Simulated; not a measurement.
Species: Am+. Configuration: [Rn] 5f7 6d1 (not the ground configuration).

Calculated with a radial shooting solver on a logarithmic mesh with Libxc functionals: scalar-relativistic Kohn-Sham, r2SCAN, spin-polarised, spherical densities, finite nucleus; open shells are filled with parallel spins first (spin-orbit coupling, left out, can overturn this in heavy ions); meta-GGA in the generalised Kohn-Sham scheme; Fermi nuclear charge, rms radius 5.9048 fm.

Energy parts (hartree):
| part | energy |
|---|---|
| total | -30369.6787 |
| kinetic | 36163.9984 |
| electron-nucleus | -77275.8890 |
| Hartree | 11243.0388 |
| exchange-correlation | -500.8268 |

Orbitals (lengths in bohr, moments of r in powers of bohr; r(90%) holds 90 % of the orbital's charge):
orbital  occ.  eigenvalue (hartree)      <r^2>      <r>  r(90%)
1s down     1             -4613.595  0.0002390  0.01301  0.0242
1s up       1             -4613.595  0.0002390  0.01301  0.0242
2s up       1             -874.8750   0.003553  0.05458  0.0854
2s down     1             -874.8749   0.003553  0.05458  0.0854
2p up       3             -718.8059   0.003232  0.05131  0.0840
2p down     3             -718.8055   0.003232  0.05131  0.0840
3s up       1             -223.8523    0.02273   0.1408   0.207
3s down     1             -223.8144    0.02273   0.1408   0.207
3p up       3             -180.7143    0.02469   0.1458   0.218
3p down     3             -180.6745    0.02469   0.1458   0.218
3d up       5             -144.9273    0.02065   0.1329   0.206
3d down     5             -144.8970    0.02064   0.1329   0.206
4s up       1             -58.51170     0.1041   0.3039   0.434
4s down     1             -58.49363     0.1042   0.3040   0.434
4p up       3             -44.38700     0.1224   0.3284   0.474
4p down     3             -44.37549     0.1224   0.3285   0.474
4d up       5             -30.71142     0.1332   0.3403   0.503
4d down     5             -30.69702     0.1332   0.3404   0.503
4f up       7             -16.48249     0.1302   0.3340   0.515
4f down     7             -16.45107     0.1300   0.3339   0.515
5s up       1             -13.33117     0.4427   0.6296   0.887
5s down     1             -13.22201     0.4390   0.6269   0.883
5p up       3              -8.93548     0.5642   0.7093    1.01
5p down     3              -8.78139     0.5588   0.7057    1.00
5d up       5              -4.40667     0.7760   0.8267    1.20
5d down     5              -4.21394     0.7699   0.8229    1.20
6s up       1              -2.14576      2.158    1.389    1.98
6s down     1              -1.97398      2.238    1.413    2.02
6p up       3              -1.09762      3.389    1.734    2.51
6p down     3              -0.97021      3.549    1.773    2.58
5f up       7              -0.33136      2.216    1.327    2.17
6d up       1              -0.23271      11.08    3.057    4.81
5f down     0              -0.13828      2.738    1.430    2.41

The highest occupied level is 6d up at -6.332 eV. Spin moment in Bohr magnetons: 8. Summed over all electrons, <r^2> = 68.31 bohr^2, which gives a Langevin (diamagnetic) susceptibility term of -54.1 x 10^-6 cm^3/mol.

Cost: the run behind this took 0.31 s (wall time) on one thread (processor not recorded).
